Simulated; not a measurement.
Coulomb parameter of the 5f shell of the plutonium ion Pu3+ in the model configuration [Rn] 5f4 7p1, as a second difference U = [E(n + 0.5) + E(n - 0.5) - 2 E(n)] / (0.5)^2 with all orbitals relaxed. "Bare": the charge of the atom changes with n. "Screened": the 7p shell takes up the change at fixed total charge, which measures U(5f,5f) + U(7p,7p) - 2 U(5f,7p). Method: scalar-relativistic Kohn-Sham, r2SCAN, spin-unpolarised, spherical densities, finite nucleus; meta-GGA in the generalised Kohn-Sham scheme; Fermi nuclear charge, rms radius 5.8948 fm; computed with a radial shooting solver on a logarithmic mesh with Libxc functionals.

case	configuration	E - E(n) (eV)
start	[Rn] 5f4 7p1	0.000
bare +0.5	[Rn] 5f4.5 7p1	-15.844
bare -0.5	[Rn] 5f3.5 7p1	19.498
screened +0.5	[Rn] 5f4.5 7p0.5	-7.881
screened -0.5	[Rn] 5f3.5 7p1.5	9.166

U(bare) = 14.620 eV, U(screened by 7p) = 5.141 eV, against the Slater integral F0(5f,5f) = 20.053 eV with frozen orbitals.

Time and hardware: 5 timed runs behind this took 0.2 to 0.21 s of wall time each (median 0.21 s), on one thread (processor not recorded).
